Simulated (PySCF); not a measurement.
C₂H₁₀N₂Si.
SMILES with atom numbers: `[CH3:1][CH2:2][NH:3][SiH2:4][NH2:5]` (hydrogens: H6, H7, H8 on C1; H9, H10 on C2; H11 on N3; H12, H13 on Si4; H14, H15 on N5)

Geometry (PBE0-D3(BJ)/def2-SVP, Å), atoms numbered from 1 in this order:
```xyz
15
C2H10N2Si angstrom
C     -2.2584   -0.4452   -0.3797
C     -1.2360    0.6444   -0.0845
N      0.0729    0.4105   -0.6500
Si     1.3940   -0.3865    0.1243
N      2.8565    0.2540   -0.5266
H     -3.2401   -0.2047    0.0589
H     -1.9285   -1.4141    0.0272
H     -2.3974   -0.5720   -1.4657
H     -1.1224    0.7522    1.0078
H     -1.6263    1.6166   -0.4388
H      0.0982    0.4670   -1.6635
H      1.1185   -0.1759    1.5860
H      1.5429   -1.8662   -0.0882
H      3.6888   -0.3214   -0.5698
H      3.0835    1.2379   -0.4411
```

Linear response at CAM-B3LYP/def2-SVPD (PySCF, frozen core in the response, non-relativistic).

Static isotropic polarisability: 69.81 au (10.34 Å³), principal values 62.8, 65.1, 81.5 au.

(1) What is the polarisability at 1064 nm and at the sodium D line?

(2) What is the isotropic C6 coefficient between two such molecules, C6 = (3/π)∫α(iω)² dω?

(3) Which effective excitation energy ω̄ makes London's formula C6 = (3/4)α²ω̄ exact here?

(4) What molar refraction at the D line follows from R = (4π/3)·N_A·α′, with α′ the polarisability volume?

(5) What three-body coefficient follows from the one-pole estimate C9 = (3/4)·α·C6?

(6) The lowest 6 singlets have (eV, f): 6.30, 0.019; 6.54, 0.028; 6.75, 0.016; 7.32, 0.053; 7.44, 0.029; 7.59, 0.003. What share of the static polarisability do they carry in the sum over states α = Σ f/ω²?

(7) What n − 1 at the D line would an ideal gas of it have at 273.15 K and 1 atm (2.6868 × 10¹⁹ cm⁻³), by n − 1 = 2π·N·α′?

(8) What does −C6/R⁶ come to at R = 10 Å between centres?

(9) How many electrons N does the Slater–Kirkwood formula C6 = (3/4)·√N·α^(3/2) need to give this C6?

## Answers

(1) 70.39 au at 1064 nm (+0.8 %), 71.75 au at 589.3 nm (+2.8 %). The rise at 589.3 nm is 3.36 times that at 1064 nm; a pure ω² law gives 3.26. The lowest singlet lies at 197 nm, shorter than both wavelengths.

(2) 1979 au (Eh·bohr⁶) by a ten-point quadrature over imaginary frequencies, which is 1180 eV·Å⁶ or 114 J·nm⁶/mol.

(3) ω̄ = 4·C6/(3α²) = 0.542 Eh = 14.7 eV. A one-pole form α(ω) = α/(1 − ω²/ω̄²) fitted to the 1064 nm value gives 12.9 eV.

(4) α′ = 10.63 Å³ gives R = 26.82 cm³/mol, for isolated, non-vibrating species.

(5) 104000 au. This is an estimate from the two numbers above, not a computed integral.

(6) 2.25 au, 3.2 % of α; the largest term, 0.73 au, is that of the state at 7.32 eV. Their oscillator strengths add up to 0.15. Higher states carry the rest.

(7) 17.95 × 10⁻⁴, a formal value whether or not that pressure can be reached.

(8) -110 J/mol. This is the leading, orientation-averaged term; C8 and higher terms are left out.

(9) N = (4·C6/3)²/α³ = 20.5; the species has 50 electrons in all.

The run took 40 s of wall time on Arm Neoverse N1, one thread, no GPU (shared host), and the process peaked at 0.90 GiB of memory. This is the whole response run at CAM-B3LYP/def2-SVPD, SCF included.

One conformer stands for the species.
